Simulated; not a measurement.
The gradient vanishes at this geometry of H11Si5 (charge +1, point group Cs), reached from a distorted start meant as [H11Si5]+.

```xyz
16

Si    -1.1537     0.4323     1.7818
Si     0.0777    -0.4262    -0.0094
Si    -0.5754     2.1399     0.3380
Si    -1.1593    -1.4040    -1.7680
Si     2.3819    -0.7757     0.3738
H     -0.4510     0.4697     3.0789
H     -2.5920     0.1018     1.7845
H      0.5882     3.0059     0.6201
H      0.2248     1.1062    -0.7000
H     -1.5396     2.6447    -0.6615
H     -0.3493    -1.3012    -3.0023
H     -1.3701    -2.8051    -1.3366
H     -2.4317    -0.6505    -1.8603
H      2.8156     0.2733     1.3259
H      2.4579    -2.1318     0.9643
H      3.0762    -0.6793    -0.9296
```
Charge +1, spin multiplicity 1.

**Question.** Is this stationary point a minimum or a saddle point for PBE0/def2-TZVP, restricted as run? Give the evidence from the Hessian.

**Answer.** Minimum. Harmonic wavenumbers (cm⁻¹): 57, 72, 78, 85, 89, 100, 257, 323, 341, 368, 415, 432 (the lowest ones). Another start of this set ends 0.43 kcal/mol lower at this level (bonds 12 H–Si, 5 Si–Si; Cs).
